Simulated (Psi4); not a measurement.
Psi4 was given this input:
```
memory 2 GB

molecule {
1 2
  B     0.45246787    1.03175198    0.70924270
  H     1.55663385    1.12076363    1.16677293
  H     0.54786695    1.94634000   -0.05385383
  H    -0.12513580    0.99820092    1.75477456
  P    -0.19992142   -0.43646577   -0.30320099
  H     0.47015962   -0.69637951   -1.47983857
  H    -1.50405231   -0.32751939   -0.73136377
  H    -0.20899039   -1.65317897    0.34530999
}

set basis def2-svp
set reference uhf

energy('scf')
print_variables()
```

**Question.** What does this run give for the total energy, nuclear repulsion energy, number of basis functions, <S^2>?

**Answer.** 
```json
{
  "total_energy": "-368.4060 Eh",
  "nuclear_repulsion_energy": "59.8538 Eh",
  "number_of_basis_functions": "62",
  "<S^2>": "0.769"
}
```

These values belong to the state on which the SCF converged, which isn't shown to be the lowest.
